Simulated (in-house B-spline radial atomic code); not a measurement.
The numbers below are computed, except where a source is named.
**Extrapolating the RPA correlation energy in partial waves: Db VI (Db5+)**

All-electron RPA on PBE orbitals from a B-spline radial code for spherical atoms, scalar-relativistic (spin-free one-electron X2C), finite nucleus, configuration [Rn] 5f14. Without the two-electron picture change, the correlation of inner shells comes somewhat too large for so heavy an element. With empty states up to angular momentum L the sums are:

| L | E_c(L) (hartree) |
| --- | --- |
| 5 | -8.247870 |
| 6 | -8.888734 |
| 7 | -9.234654 |
| 8 | -9.435759 |
| 9 | -9.555162 |

For large l each further wave adds A/(l + 1/2)⁴, because the basis must build the cusp where two electrons meet.

Estimate the limit from L = 8 and L = 9.

Wave 9 adds -0.119403, against a sum of (l + 1/2)⁻⁴ of 1.22774e-04, so A = -972.54. The sum over l > 9 is ζ(4, 10.5) = 3.3168e-04, close to 1/(3 × 10³) = 3.3333e-04. The tail is -0.322575 and the limit -9.87774 hartree.

How good is the estimate?

A run to L = 11 sums to -9.67665 and extrapolates to -9.83580 hartree, 18.33 millihartree from the run before, so it has not settled and is itself too deep. The estimate differs from that by -41.94 millihartree, while the bare sum at L = 9 misses 280.6 millihartree (2.9 %).

Timing: 7 timed runs behind this needed 6 to 11 s of wall time each (median 8.5 s), on one thread (processor not recorded).
